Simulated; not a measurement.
`BB(C)C[SiH3]` + H–F → `BB(C)F` + `C[SiH3]`  (ligand exchange at a B–C bond)

Computed with an electronic-structure code on PBE0-D4/def2-TZVP structures; ΔE is electronic, products minus reactants. CCSD(T)/CBS adds triple-zeta CCSD(T) − MP2 to the extrapolated MP2 energy (def2 sets, frozen cores). This one scheme is used for every species. Functionals use def2-TZVPP. B3LYP here is the variant with VWN-RPA as its local correlation; programs differ in this. Each species was taken in one conformer, which may not be the lowest.

```
             level  ΔE (kcal/mol)  difference from CCSD(T)/CBS
         r2SCAN-D4          -29.4                         -1.9
          B3LYP-D4          -30.0                         -2.5
           ωB97X-V          -30.2                         -2.7
            r2SCAN          -30.1                         -2.6
             B3LYP          -33.4                         -5.9
     HF/def2-TZVPP          -36.7                         -9.2
    MP2/def2-TZVPP          -27.4                          0.1
SCS-MP2/def2-TZVPP          -29.5                         -2.0
   CCSD/def2-TZVPP          -29.7                         -2.2
SCS-MP2/def2-QZVPP          -28.9                         -1.4
       CCSD(T)/CBS          -27.5                            0
```

Largest T1 diagnostic among the species: 0.012.

The D4 term adds +3.4 kcal/mol with B3LYP and +2.0 kcal/mol with PBE0; it sums over pairs of atoms, weighted by their polarisabilities, and B3LYP, whose exchange is more repulsive, gets the larger term. In def2-TZVPP, CCSD(T) changes the Hartree–Fock value by +8.0 kcal/mol (the triples alone add +1.0 kcal/mol) and MP2 changes it by +9.3 kcal/mol.

CCSD(T)/CBS has its own doubt, a few kJ/mol and more with outer-core shells, so smaller differences from it don't rank the levels.

Wall times of runs on species here (2 to 15 atoms): CCSD(T)/def2-QZVPP single point, 0.75 s on 2 threads; r2SCAN-D4/def2-TZVPP single point (4 runs), 0.5 to 3 s each on 2 to 4 threads; PBE0-D4/def2-TZVP relaxation (4 runs), 0.76 to 20 s each on 2 to 4 threads; CCSD(T)/def2-TZVPP single point (4 runs), 0.25 s to 3.8 min each on 2 to 4 threads. They ran on various AMD EPYC and Arm Neoverse processors (where recorded). Some hosts were shared, and the program was a development build.
